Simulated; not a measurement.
All-electron atom: Sr+ in [Ar] 3d10 4s2 4p5 5s2 (not the ground configuration). Method: Dirac Kohn-Sham, PW91, spin-unpolarised, spherical densities, finite nucleus; open shells are shared between the two j in proportion to 2j + 1; Fermi nuclear charge, rms radius 4.224 fm; computed with a radial shooting solver on a logarithmic mesh with Libxc functionals.

X-ray form factor f0, the Fourier transform of the density (f0(0) = 37):

| sin(theta)/lambda (1/angstrom) | f0 (electrons) |
|---|---|
| 0.05 | 36.112 |
| 0.1 | 34.055 |
| 0.15 | 31.785 |
| 0.2 | 29.678 |
| 0.25 | 27.720 |
| 0.3 | 25.873 |
| 0.4 | 22.599 |
| 0.5 | 19.927 |
| 0.6 | 17.674 |
| 0.8 | 13.846 |
| 1 | 10.809 |
| 1.25 | 8.249 |
| 1.5 | 6.781 |
| 2 | 5.324 |

Cost: the run behind this took 0.17 s of wall time on one thread (processor not recorded).
